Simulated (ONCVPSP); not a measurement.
## Plane-wave convergence, ONCV potential for Fr (Z = 87)

* Element: Fr
* Generator: ONCVPSP 4.0.1
* Type: optimised norm-conserving Vanderbilt (ONCV)
* Functional: PBE
* Relativity: fully relativistic
* Frozen core: [Xe] 4f14 5d10
* Valence charge: 9
* Reference configuration: 6s2 6p6 7s1
* Partial waves: 6s+7s: rc 3.05 bohr, ncon 3, nbas 7, qcut 5 1/bohr, 2 projectors; 6p: rc 2.55 bohr, ncon 3, nbas 8, qcut 3.1 1/bohr, 2 projectors, debl 2.1 Ha; d scattering state at 0.35 Ha: rc 2.80 bohr, ncon 3, nbas 8, qcut 3.8 1/bohr, 2 projectors, debl 1.1 Ha
* Local potential: polynomial inside 1.95 bohr (lpopt 4, dvloc0 0 Ha)
* Core correction: Teter function, fcfact 5, rcfact 1.2

Open shells are filled in proportion to 2j + 1.

Question: For each optimised wave give the share of its norm inside rc, the residual kinetic energy above qcut (Ha) and the cutoffs (Ha) for errors of 10, 1, 0.1 and 0.01 mHa per electron.

Answer:

```tsv
wave	norm inside rc	residual KE	10 mHa	1 mHa	0.1 mHa	0.01 mHa
6s	0.971	1.7e-08	4.8	6.9	8.5	9.8
7s	0.071	5.5e-09	1.7	5.7	7.7	9.1
6p j=3/2	0.650	5.3e-04	2.1	3.0	28.9	50.0
p projector 2 j=3/2	0.153	1.2e-02	4.9	15.9	43.0	68.7
6p j=1/2	0.785	1.0e-04	2.8	3.7	5.5	35.7
p projector 2 j=1/2	0.185	4.2e-03	4.1	10.6	42.6	69.0
d projector 1 j=5/2	0.203	6.6e-06	2.0	2.8	4.3	7.1
d projector 2 j=5/2	0.161	5.8e-05	3.1	4.2	6.6	14.6
d projector 1 j=3/2	0.279	3.3e-06	2.0	2.9	3.8	6.3
d projector 2 j=3/2	0.160	5.3e-05	3.2	3.9	6.1	14.7
```

The occupied waves need 6.9 Ha and 29 Ha for 1 and 0.1 mHa. Note: no bound ghost flagged; GHOST(+) flagged for s at 71.5 eV.

Cost: the ONCVPSP run behind this took 12 s of wall time on one thread (processor not recorded).
